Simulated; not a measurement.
All-electron atom: Bh3+ in [Rn] 5f14 6d4 (the NIST ground configuration). All-electron calculation, scalar-relativistic Kohn-Sham, BLYP, spin-unpolarised, spherical densities, point nucleus. Program: a radial shooting solver on a logarithmic mesh with Libxc functionals.

Unscreened Slater integrals over Kohn-Sham orbitals (eV).

| integral | value |
|---|---|
| F0(6d,6d) | 12.860 |
| F2(6d,6d) | 6.8938 |
| F4(6d,6d) | 4.6175 |
| F0(6d,5f) | 16.025 |
| F2(6d,5f) | 4.7809 |
| F4(6d,5f) | 2.3933 |
| G1(6d,5f) | 1.8648 |
| G3(6d,5f) | 1.5877 |
| G5(6d,5f) | 1.2543 |
| F0(6d,6p) | 14.821 |
| F2(6d,6p) | 7.2028 |
| G1(6d,6p) | 7.9843 |
| G3(6d,6p) | 5.0258 |
| F0(6d,6s) | 15.568 |
| G2(6d,6s) | 3.6425 |
| F0(5f,5f) | 29.711 |
| F2(5f,5f) | 15.012 |
| F4(5f,5f) | 9.9373 |
| F6(5f,5f) | 7.3541 |
| F0(5f,6p) | 21.619 |
| F2(5f,6p) | 8.9046 |
| G2(5f,6p) | 4.7491 |
| G4(5f,6p) | 3.6825 |
| F0(5f,6s) | 25.549 |
| G3(5f,6s) | 7.1768 |
| F0(6p,6p) | 18.549 |
| F2(6p,6p) | 10.175 |
| F0(6p,6s) | 20.414 |
| G1(6p,6s) | 12.084 |
| F0(6s,6s) | 23.338 |

Derived for the open shells (J is the average intra-shell exchange parameter used in DFT+U). 6d: Racah B = F2/49 - 5 F4/441 = 0.08834 eV, C = 35 F4/441 = 0.3665 eV, C/B = 4.15, F4/F2 = 0.670, J = (F2 + F4)/14 = 0.8222 eV.

Time and hardware: the run behind this took 0.27 s of wall time on one thread (processor not recorded).
